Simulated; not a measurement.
Species: In4+. Configuration: [Ar] 3d10 4s1.5 4p6 4d9.5 (fractional occupations, a model configuration). All-electron calculation, scalar-relativistic Kohn-Sham, r2SCAN, spin-polarised, spherical densities, finite nucleus; open shells are filled with parallel spins first (spin-orbit coupling, left out, can overturn this in heavy ions); meta-GGA in the generalised Kohn-Sham scheme; Fermi nuclear charge, rms radius 4.6156 fm. Program: a radial shooting solver on a logarithmic mesh with Libxc functionals.

Unscreened Slater integrals over Kohn-Sham orbitals (eV). They are taken over the spin-up orbitals. Empty in this configuration: 5s.

\begin{tabular}{lr}
integral & value \\ \hline
F0(4d,4d) & 22.418 \\
F2(4d,4d) & 11.363 \\
F4(4d,4d) & 7.5127 \\
F0(4d,4p) & 24.341 \\
F2(4d,4p) & 12.312 \\
G1(4d,4p) & 15.620 \\
G3(4d,4p) & 9.6374 \\
F0(4d,4s) & 25.060 \\
G2(4d,4s) & 11.755 \\
F0(4d,5s) & 14.253 \\
G2(4d,5s) & 2.1097 \\
F0(4p,4p) & 26.861 \\
F2(4p,4p) & 14.147 \\
F0(4p,4s) & 27.842 \\
G1(4p,4s) & 18.976 \\
F0(4p,5s) & 14.651 \\
G1(4p,5s) & 1.1334 \\
F0(4s,4s) & 28.956 \\
F0(4s,5s) & 14.790 \\
G0(4s,5s) & 0.77101 \\
F0(5s,5s) & 11.830 \\
\end{tabular}

Derived for the open shells (J is the average intra-shell exchange parameter used in DFT+U). 4d: Racah B = F2/49 - 5 F4/441 = 0.1467 eV, C = 35 F4/441 = 0.5962 eV, C/B = 4.06, F4/F2 = 0.661, J = (F2 + F4)/14 = 1.348 eV.

Timing: the run behind this took 0.25 s of wall time on one thread of Arm Neoverse N1. The host was shared, so the time is rough.
